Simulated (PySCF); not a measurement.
Ionisation energy of Db⁵⁹⁺ by level of theory

Db⁵⁹⁺ [Kr] 4d10 (1S) → Db⁶⁰⁺ [Kr] 4d9 (2D), as a difference of total energies. All numbers are calculated (PySCF 2.14, scalar relativity by spin-free X2C-1e, in an even-tempered Gaussian basis (18 s from 9.2 bohr⁻², ratio 2.5; 14 p from 12 bohr⁻², ratio 2.5; 8 d from 12 bohr⁻², ratio 2.5; 4 f from 57 bohr⁻², ratio 2.7; 3 g from 86 bohr⁻², ratio 2.7)). Correlated levels: outer shells: [Ar] 3d10 frozen; virtual orbitals above 40 to 60 times the deepest correlated orbital energy dropped. The calculations carry no spin-orbit coupling.

```tsv
method	ionisation energy (eV)
UHF	4020.8
PBE	4020.2
r2SCAN	4021.8
MP2 (outer shells)	4021.3
SCS-MP2 (outer shells)	4021.2
```

**Question.** Estimate what PBE0 gives.

**Answer.** 4021.0 eV, closest to SCS-MP2 (outer shells) among the rows shown.

**Question.** Estimate what LDA gives.

**Answer.** 4020.2 eV, closest to PBE among the rows shown.

A first-order spin-orbit estimate (lowest level to lowest level, LS coupling) adds -42.660 eV.

Breit and QED terms and the two-electron picture change are absent.

For comparison: 3975 ± 7 eV (theoretical estimate listed by NIST; NIST Atomic Spectra Database, ionization energies).
